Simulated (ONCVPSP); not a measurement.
Building the ONCV potential for sulfur (PBE, scalar-relativistic).

| Property | Result |
| --- | --- |
| Element | S (Z = 16) |
| Generator | ONCVPSP 4.0.1 |
| Type | optimised norm-conserving Vanderbilt (ONCV) |
| Functional | PBE |
| Relativity | scalar-relativistic |
| Frozen core | [Ne] |
| Valence charge | 6 |
| Reference configuration | 3s1 3p5 |
| Partial waves | 3s: rc 1.05 bohr, ncon 4, nbas 8, qcut 6.7 1/bohr, 2 projectors, debl 3.4 Ha; 3p: rc 1.20 bohr, ncon 4, nbas 7, qcut 7.8 1/bohr, 3 projectors, debl 1.6 Ha; d scattering state at 0.08 Ha: rc 1.05 bohr, ncon 4, nbas 8, qcut 8.8 1/bohr, 2 projectors, debl 1.5 Ha |
| Local potential | polynomial inside 0.70 bohr (lpopt 5, dvloc0 0 Ha) |
| Core correction | none |

All-electron outer shells of the reference configuration (PBE, scalar-relativistic, ld1.x):

```
shell  level (eV)  outermost node (bohr)  outermost maximum (bohr)
   2s     -213.15                   0.13                      0.39
   2p     -157.93                      –                      0.33
   3s      -17.93                   0.60                      1.40
   3p       -7.56                   0.58                      1.59
```

(1) Does this generation succeed?

## Answers

(1) No. ONCVPSP 4.0.1 stopped with "optimize: ERROR ps0norm > uunorm, code will stop": the continuity conditions at rc already need more norm inside rc than the all-electron wave has, so norm conservation cannot be met. It happened in the s channel.

Run time: the ONCVPSP run behind this lasted 0.26 s of wall time on one thread (processor not recorded).
